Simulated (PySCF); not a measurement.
# Computed vibrations of [Gd(CO3)]+

[Gd(CO3)]+ (singlet in the valence; each metal's 4f electrons, 7 of them, lie in its core potential, out of spins and levels). PySCF 2.14.0, RKS PBE0, Gd lcecp-1-SVP with ECP53, O def2-SVP, C def2-SVP; non-relativistic Hamiltonian with scalar-relativistic core potentials where named; density fitting; no spin-orbit coupling. Central differences of gradients.

```xyz
5

Gd    0.0000    0.0000   -0.6624
O     1.0992    0.0000    1.0421
O    -1.0992    0.0000    1.0421
C     0.0000    0.0000    1.8755
O     0.0000    0.0000    3.0488
```

Run from Python with OMP_NUM_THREADS=2. Where DIIS fails, smearing, a level shift and second-order steps follow.
It took 40 s on 2 threads of Arm Neoverse V1, with other jobs on the host.

(1) What are the harmonic wavenumbers and infrared intensities?

(2) Is this a minimum?

An lcecp potential fixes the number of 4f electrons, so in runs with it no electron can move into or out of that shell.

Results:

(1) Modes are labelled in C2v; negative numbers are unstable modes, those under 60 cm⁻¹ near the noise; a finer grid moves soft modes by up to 10 cm⁻¹.
```json
{"cm⁻¹": "131", "km/mol": "7.0", "symmetry": "b1"}
{"cm⁻¹": "360", "km/mol": "2.0", "symmetry": "b2"}
{"cm⁻¹": "401", "km/mol": "31.6", "symmetry": "a1"}
{"cm⁻¹": "636", "km/mol": "3.7", "symmetry": "b2"}
{"cm⁻¹": "798", "km/mol": "33.0", "symmetry": "b1"}
{"cm⁻¹": "814", "km/mol": "116.0", "symmetry": "a1"}
{"cm⁻¹": "943", "km/mol": "117.2", "symmetry": "a1"}
{"cm⁻¹": "1024", "km/mol": "233.8", "symmetry": "b2"}
{"cm⁻¹": "2016", "km/mol": "570.6", "symmetry": "a1"}
```

(2) Yes. Ideal gas at 298.15 K and 1 bar: S = 324.2 J/(mol K), Cp = 66.7 J/(mol K), H − H(0 K) = 14.4 kJ/mol (rigid rotor, harmonic modes, spin degeneracy alone, that of the 4f electrons in the core included).
